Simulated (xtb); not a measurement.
C₇H₇, charge +1, singlet, from a rough starting geometry (a state made from the parent by changing its charge); GFN2-xTB (xtb 6.7.1).

Here is a job for xtb.
```
$ xtb mol.xyz --gfn 2 --chrg 1 --opt vtight --json

# file mol.xyz
14

C      2.20738764    -0.21628648     0.05655317
C      0.92550103    -0.04915967    -0.00979528
C      0.30456749     1.24593074    -0.11946006
C     -1.10440650     1.31871832    -0.06265930
C     -1.82603184     0.15865084    -0.00814285
C     -1.28381421    -1.11114730     0.06981060
C      0.04960439    -1.26162702     0.02155378
H      2.87340804     0.60866036     0.06523205
H      2.76295343    -1.16833446     0.19423371
H      0.87871419     2.06780043    -0.22110864
H     -1.54547044     2.25413997    -0.23332282
H     -2.96379742     0.26181454    -0.01057733
H     -1.98384335    -1.93105786     0.17917200
H      0.49921385    -2.24075697     0.16570168
```

What the program printed (banner, timings and long lists left out):

```
   ID    Z sym.   atoms
    1    6 C      1-7
    2    1 H      8-14

           -------------------------------------------------
          |                Calculation Setup                |
           -------------------------------------------------

           -------------------------------------------------
          |                 G F N 2 - x T B                 |
           -------------------------------------------------

          ...................................................
          :                      SETUP                      :
          :.................................................:
          :  # basis functions                  35          :
          :  # atomic orbitals                  35          :
          :  # shells                           21          :
          :  # electrons                        34          :
          :  max. iterations                   250          :
          :  Hamiltonian                  GFN2-xTB          :
          :  restarted?                      false          :
          :  GBSA solvation                  false          :
          :  PC potential                    false          :
          :  electronic temp.          300.0000000     K    :
          :  accuracy                    1.0000000          :
          :  -> integral cutoff          0.2500000E+02      :
          :  -> integral neglect         0.1000000E-07      :
          :  -> SCF convergence          0.1000000E-05 Eh   :
          :  -> wf. convergence          0.1000000E-03 e    :
          :  Broyden damping             0.4000000          :
          :  net charge                          1          :
          :  unpaired electrons                  0          :
          ...................................................

 iter      E             dE          RMSdq      gap      omega  full diag
   1    -18.3837191 -0.183837E+02  0.637E+00    2.32       0.0  T
   2    -18.3989186 -0.151995E-01  0.380E+00    1.78       1.0  T
   3    -18.3586093  0.403093E-01  0.195E+00    2.20       1.0  T
   4    -18.4033409 -0.447315E-01  0.414E-01    1.87       1.0  T
   5    -18.4054352 -0.209429E-02  0.157E-01    1.91       1.0  T
   6    -18.4057111 -0.275989E-03  0.464E-02    1.92       1.0  T
   7    -18.4057072  0.396756E-05  0.298E-02    1.92       1.0  T
   8    -18.4057162 -0.901911E-05  0.459E-03    1.92       5.8  T
   9    -18.4057163 -0.103094E-06  0.241E-03    1.92      11.1  T
[...]
 * total energy  :   -18.0184912 Eh     change       -0.5401972E-09 Eh
 * total energy  :   -18.0360483 Eh     change       -0.1755702E-01 Eh
 * total energy  :   -18.0382808 Eh     change       -0.2232534E-02 Eh
 * total energy  :   -18.0384764 Eh     change       -0.1956420E-03 Eh
 * total energy  :   -18.0385466 Eh     change       -0.7014812E-04 Eh
 * total energy  :   -18.0385650 Eh     change       -0.1840811E-04 Eh
 * total energy  :   -18.0385747 Eh     change       -0.9696858E-05 Eh
 * total energy  :   -18.0385803 Eh     change       -0.5551401E-05 Eh
 * total energy  :   -18.0385823 Eh     change       -0.2018873E-05 Eh
 * total energy  :   -18.0385828 Eh     change       -0.4823823E-06 Eh
 * total energy  :   -18.0385829 Eh     change       -0.1531953E-06 Eh
 * total energy  :   -18.0385829 Eh     change       -0.2852380E-07 Eh
   *** GEOMETRY OPTIMIZATION CONVERGED AFTER 12 ITERATIONS ***
         :: total energy             -18.038582934039 Eh    ::
[...]
    14   1 H        0.926     0.112     1.678     2.025

 Mol. C6AA /au·bohr⁶  :       2077.990166
 Mol. C8AA /au·bohr⁸  :      52127.838342
 Mol. α(0) /au        :         74.089740

Wiberg/Mayer (AO) data.
largest (>0.10) Wiberg bond orders for each atom

 ---------------------------------------------------------------------------
     #   Z sym  total        # sym  WBO       # sym  WBO       # sym  WBO
 ---------------------------------------------------------------------------
     1   6 C    3.854 --     2 C    1.602     9 H    0.960     8 H    0.960
                             5 C    0.118
     2   6 C    3.989 --     1 C    1.602     3 C    1.163     7 C    1.163
     3   6 C    3.961 --     4 C    1.558     2 C    1.163    10 H    0.958
     4   6 C    3.979 --     3 C    1.558     5 C    1.350    11 H    0.958
     5   6 C    3.936 --     4 C    1.350     6 C    1.350    12 H    0.959
                             1 C    0.118
     6   6 C    3.979 --     7 C    1.558     5 C    1.350    13 H    0.958
     7   6 C    3.961 --     6 C    1.558     2 C    1.163    14 H    0.958
     8   1 H    0.979 --     1 C    0.960
     9   1 H    0.979 --     1 C    0.960
    10   1 H    0.987 --     3 C    0.958
    11   1 H    0.987 --     4 C    0.958
    12   1 H    0.986 --     5 C    0.959
    13   1 H    0.987 --     6 C    0.958
    14   1 H    0.987 --     7 C    0.958
 ---------------------------------------------------------------------------

Topologies differ in total number of bonds
Writing topology from bond orders to xtbtopo.mol

molecular dipole:
                 x           y           z       tot (Debye)
 q only:        0.377      -0.046       0.021
   full:        0.427      -0.050       0.022       1.094
molecular quadrupole (traceless):
                xx          xy          yy          xz          yz          zz
 q only:       11.242      -0.967       0.701       0.410      -1.097     -11.943
  q+dip:       13.703      -1.016       2.526       0.508      -1.621     -16.229
   full:       11.341      -0.994       0.520       0.413      -1.075     -11.861

optimized geometry written to: xtbopt.xyz

           -------------------------------------------------
          | TOTAL ENERGY              -18.038582934039 Eh   |
          | GRADIENT NORM               0.000040809412 Eh/α |
          | HOMO-LUMO GAP               1.816507850170 eV   |
           -------------------------------------------------

normal termination of xtb
```
